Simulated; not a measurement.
Calculated with a radial shooting solver on a logarithmic mesh with Libxc functionals: scalar-relativistic Kohn-Sham, LB94 model potential, spin-polarised, spherical densities, finite nucleus; open shells are filled with parallel spins first; Fermi nuclear charge, rms radius of each element as measured or else 0.836 A^(1/3) + 0.57 fm. Response by self-consistent Sternheimer equations with the Hartree and adiabatic LDA kernel, the relativistic mass of each level held fixed and spin-orbit coupling left out. For heavy and open-shell atoms this level of theory can miss by tens of per cent. Estimate the static dipole polarisabilities of Br7+ ([Ar] 3d10) and Kr8+ ([Ar] 3d10) and the C6 coefficients of the three pairs.

Answer. alpha = 0.2840 and 0.2147 bohr^3; C6 = 0.3729 (Br7+-Br7+), 0.3064 (Br7+-Kr8+), 0.2531 (Kr8+-Kr8+) hartree bohr^6.

Of two timed runs behind this, the shorter took 0.68 s of wall time and the longer 0.69 s, on one thread (processor not recorded).
